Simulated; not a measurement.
Q: These are the eigenvalues of the occupied orbitals of an atom or ion with whole-number occupations (hartree). All-electron calculation, scalar-relativistic Kohn-Sham, BLYP, spin-polarised, spherical densities, finite nucleus; Fermi nuclear charge, rms radius of each element as measured or else 0.836 A^(1/3) + 0.57 fm. Program: a radial shooting solver on a logarithmic mesh with Libxc functionals.

orbital  eigenvalue
1s        -5424.891
2s        -1193.824
2p        -995.4824
3s        -433.5740
3p        -378.6046
3d        -339.1722

Which element is it, and in what charge state? The configuration may be excited. Open shells, if any, are filled with parallel spins first.

A: Z = 100, fermium, charge +72: Fm72+ in [Ar] 3d10. The list shows which subshells hold electrons but not how many an open one holds; the 1s level, -5424.9 hartree, gives Z - s = 104.2 by -(Z - s)^2/2, which with screening and relativity narrows Z to a few neighbours, and the depths of the outer levels then fix element, charge and occupations together.

Cost: the run behind this took 0.19 s of wall time on one thread (processor not recorded).
